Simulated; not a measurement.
Polarisabilities and homonuclear dispersion coefficients (atomic units). Calculated with a radial shooting solver on a logarithmic mesh with Libxc functionals: scalar-relativistic Kohn-Sham, LB94 model potential, spin-polarised, spherical densities, finite nucleus; open shells are filled with parallel spins first (spin-orbit coupling, left out, can overturn this in heavy ions); Fermi nuclear charge, rms radius of each element as measured or else 0.836 A^(1/3) + 0.57 fm. Response by self-consistent Sternheimer equations with the Hartree and adiabatic LDA kernel, the relativistic mass of each level held fixed and spin-orbit coupling left out. For heavy and open-shell atoms this level of theory can miss by tens of per cent. "Uncoupled" leaves out the induced potential. Quadrupole and octupole values are given only where no p, d or f shell is open.

species,configuration,alpha1 (bohr^3),"alpha1, uncoupled",alpha2 (bohr^5),alpha3 (bohr^7),C6,C8,recommended alpha1
W,[Xe] 4f14 5d4 6s2,54.81,110.8,-,-,623.6,-,68 +/- 15
Cm,[Rn] 5f7 6d1 7s2,93.92,174.2,-,-,1320,-,144 +/- 25
Nb+,[Kr] 4d4,23.16,32.88,-,-,148.1,-,-
P2+,[Ne] 3s2 3p1,8.864,14.89,-,-,31.23,-,-
Rh,[Kr] 4d8 5s1,39.89,67.33,-,-,325.4,-,66 +/- 10
Ca+,[Ar] 4s1,58.19,73.01,205.7,6804,373.4,12890,-
La,[Xe] 5d1 6s2,151.0,289.0,-,-,2454,-,215 +/- 20
Np,[Rn] 5f4 6d1 7s2,108.1,204.8,-,-,-,-,151 +/- 20
Ni,[Ar] 3d8 4s2,34.96,62.34,-,-,245.9,-,49 +/- 3

Recommended values: Schwerdtfeger and Nagle, table of static dipole polarisabilities (2023 update), measured or computed.

Time and hardware: 9 timed runs behind this took 0.34 to 3.5 s of wall time each (median 1.3 s), on one thread (processor not recorded).
